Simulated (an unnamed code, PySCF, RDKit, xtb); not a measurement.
Complex: GeH3I (SMILES [GeH3][I]) (first 5 atoms) with CH4 (SMILES C); geometry from B3LYP-D3(BJ)/def2-TZVP, rigid monomers moved along the line of their centres of mass till Ge1···C6 is 4.40 Å.
(charge 0, multiplicity 1):
```json
[
 {"atom": "Ge", "x (Å)": "-0.9660", "y (Å)": "1.1365", "z (Å)": "0.7584"},
 {"atom": "I", "x (Å)": "0.2171", "y (Å)": "-0.9970", "z (Å)": "0.0510"},
 {"atom": "H", "x (Å)": "0.0675", "y (Å)": "2.0284", "z (Å)": "1.4540"},
 {"atom": "H", "x (Å)": "-1.5092", "y (Å)": "1.7979", "z (Å)": "-0.5139"},
 {"atom": "H", "x (Å)": "-2.0998", "y (Å)": "0.7416", "z (Å)": "1.7102"},
 {"atom": "C", "x (Å)": "0.1389", "y (Å)": "-0.0058", "z (Å)": "4.8582"},
 {"atom": "H", "x (Å)": "0.5189", "y (Å)": "-0.5949", "z (Å)": "4.0249"},
 {"atom": "H", "x (Å)": "0.5179", "y (Å)": "-0.4139", "z (Å)": "5.7941"},
 {"atom": "H", "x (Å)": "0.4682", "y (Å)": "1.0275", "z (Å)": "4.7553"},
 {"atom": "H", "x (Å)": "-0.9498", "y (Å)": "-0.0425", "z (Å)": "4.8623"}
]
```

Counterpoise-corrected where a basis set is named; no monomer relaxation. RDKit's UFF carries no charges.

Frozen-core correlation. Filled d and f shells under p-block atoms count as core.

Codes used: the unnamed code with Gaussian orbitals; PySCF for the dispersion terms; RDKit for the force fields; xtb for the GFN methods.  In def2 rows elements past Kr take small-core potentials, without spin–orbit coupling.

```
level                    interaction energy (kJ/mol)
-----------------------  ---------------------------
UFF                                             -3.8
GFN-FF                                          -3.1
GFN2-xTB                                        -5.4
HF/def2-TZVPPD                                   0.3
PBE/def2-TZVPPD                           (withheld)
PBE-D4/def2-TZVPPD                              -4.5
B3LYP-D4/def2-TZVPPD                            -3.5
PBE0-D3(BJ)/def2-TZVPPD                         -4.5
MP2/def2-TZVPPD                                 -3.3
```

Question: Some entries are withheld; supply them.

Answer: 
- PBE/def2-TZVPPD, interaction energy (kJ/mol): -1.6
